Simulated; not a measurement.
Results of a calculation; reference values are marked as such.
Mt, 109 electrons, occupied as [Rn] 5f14 6d7 6f2 (a chosen configuration; the ground configuration is not known). Level of theory: scalar-relativistic Kohn-Sham, SCAN, spin-polarised, spherical densities, finite nucleus; open shells are filled with parallel spins first (spin-orbit coupling, left out, can overturn this in heavy ions); meta-GGA in the generalised Kohn-Sham scheme; Fermi nuclear charge, rms radius 6.02 fm (estimated from 0.836 A^(1/3) + 0.57 fm) (a radial shooting solver on a logarithmic mesh with Libxc functionals).

Local quantities along the radius. ELF = 1/(1 + alpha^2) is the electron localisation function; alpha = (tau - tau_W)/tau_unif compares the Pauli kinetic energy density with that of the uniform gas (summed over spins); -r V(r) is the screened charge that the Kohn-Sham potential of spin up presents (atomic units); 4 pi r^2 rho is in e/bohr; r v_xc is r times the local exchange-correlation potential of spin up (hartree bohr, multiplicative part alone). tau is taken from the large components.

| r (bohr) | ELF | alpha | -r V(r) | 4 pi r^2 rho | r v_xc |
|---|---|---|---|---|---|
| 0.001131 | 1.000 | 0.02027 | 108.1 | 65.16 | -0.2452 |
| 0.001349 | 0.999 | 0.02374 | 107.9 | 77.06 | -0.2697 |
| 0.001609 | 0.999 | 0.02828 | 107.7 | 90.21 | -0.2967 |
| 0.001918 | 0.999 | 0.03437 | 107.4 | 104.3 | -0.3262 |
| 0.002306 | 0.998 | 0.04319 | 107.1 | 119.7 | -0.3596 |
| 0.00275 | 0.997 | 0.05524 | 106.7 | 134.2 | -0.3938 |
| 0.003279 | 0.995 | 0.07284 | 106.2 | 147.6 | -0.4300 |
| 0.003941 | 0.990 | 0.1009 | 105.7 | 159.2 | -0.4700 |
| 0.0047 | 0.980 | 0.1434 | 105.1 | 166.7 | -0.5115 |
| 0.005604 | 0.957 | 0.2120 | 104.4 | 169.6 | -0.5597 |
| 0.006736 | 0.901 | 0.3315 | 103.6 | 167.4 | -0.6295 |
| 0.008033 | 0.787 | 0.5198 | 102.7 | 160.8 | -0.7247 |
| 0.009579 | 0.608 | 0.8026 | 100.9 | 152.1 | -0.02722 |
| 0.01142 | 0.430 | 1.152 | 100.5 | 144.8 | -0.8940 |
| 0.01373 | 0.339 | 1.398 | 98.68 | 143.6 | -0.6480 |
| 0.01637 | 0.361 | 1.330 | 96.97 | 152.4 | -0.6479 |
| 0.01952 | 0.480 | 1.040 | 95.01 | 171.8 | -0.6476 |
| 0.02347 | 0.641 | 0.7485 | 93.05 | 198.4 | -1.011 |
| 0.02798 | 0.737 | 0.5971 | 90.57 | 219.7 | -1.025 |
| 0.03337 | 0.747 | 0.5813 | 87.89 | 226.4 | -1.121 |
| 0.04011 | 0.650 | 0.7345 | 84.61 | 213.4 | -1.038 |
| 0.04782 | 0.464 | 1.075 | 81.13 | 191.3 | -0.9255 |
| 0.05703 | 0.349 | 1.364 | 77.59 | 178.9 | -1.081 |
| 0.068 | 0.418 | 1.180 | 73.36 | 189.3 | -0.9223 |
| 0.08174 | 0.607 | 0.8039 | 69.36 | 215.0 | -1.541 |
| 0.09747 | 0.697 | 0.6590 | 64.73 | 224.3 | -1.589 |
| 0.1162 | 0.616 | 0.7899 | 59.53 | 200.7 | -1.249 |
| 0.1397 | 0.391 | 1.248 | 54.62 | 162.6 | -1.575 |
| 0.1666 | 0.355 | 1.347 | 49.28 | 151.3 | -1.430 |
| 0.1986 | 0.560 | 0.8867 | 44.24 | 167.1 | -1.715 |
| 0.2388 | 0.705 | 0.6476 | 39.00 | 170.5 | -1.946 |
| 0.2847 | 0.636 | 0.7562 | 33.83 | 135.3 | -1.655 |
| 0.3395 | 0.379 | 1.281 | 29.43 | 89.52 | -1.793 |
| 0.4049 | 0.308 | 1.499 | 24.79 | 68.59 | -1.507 |
| 0.4866 | 0.550 | 0.9053 | 20.59 | 69.72 | -1.717 |
| 0.5803 | 0.655 | 0.7251 | 16.88 | 67.28 | -1.889 |
| 0.692 | 0.571 | 0.8660 | 12.86 | 53.13 | -1.205 |
| 0.8318 | 0.454 | 1.096 | 10.31 | 36.79 | -1.513 |
| 0.9918 | 0.451 | 1.104 | 7.902 | 26.21 | -1.295 |
| 1.183 | 0.524 | 0.9538 | 6.231 | 19.10 | -1.353 |
| 1.422 | 0.561 | 0.8844 | 5.007 | 13.07 | -1.475 |
| 1.695 | 0.499 | 1.002 | 3.699 | 8.267 | -1.060 |
| 2.021 | 0.384 | 1.266 | 3.354 | 4.748 | -1.304 |
| 2.41 | 0.252 | 1.722 | 2.673 | 2.450 | -0.9965 |
| 2.897 | 0.118 | 2.739 | 2.073 | 1.055 | -0.6452 |
| 3.455 | 0.031 | 5.624 | 1.796 | 0.4044 | -0.5431 |
| 4.12 | 0.005 | 14.56 | 1.556 | 0.1581 | -0.4599 |
| 4.952 | 0.004 | 14.92 | 1.368 | 0.1077 | -0.4419 |
| 5.905 | 0.013 | 8.818 | 1.294 | 0.1339 | -0.5451 |
| 7.041 | 0.025 | 6.186 | 1.191 | 0.1766 | -0.6246 |
| 8.464 | 0.040 | 4.917 | 1.071 | 0.2058 | -0.6879 |
| 10.09 | 0.048 | 4.457 | 0.9410 | 0.1998 | -0.7092 |
| 12.03 | 0.045 | 4.581 | 0.8398 | 0.1609 | -0.7208 |
| 14.35 | 0.032 | 5.493 | 0.7542 | 0.1027 | -0.7052 |
| 17.25 | 0.014 | 8.347 | 0.6117 | 0.04563 | -0.5973 |
| 20.57 | 0.004 | 16.38 | 0.4344 | 0.01392 | -0.4312 |
| 24.53 | 0.001 | 43.32 | 0.2526 | 0.002714 | -0.2522 |
| 29.48 | 0.000 | 165.7 | 0.1124 | 0.0003020 | -0.1123 |

On this mesh the ELF has minima near r = 0.014, 0.057, 0.17, 0.40, 0.99 bohr, which separate the shells, and maxima near 0.033 (0.75), 0.097 (0.70), 0.24 (0.70), 0.58 (0.66), 1.4 (0.56).

Cost: the run behind this needed 0.4 s on one thread (processor not recorded).
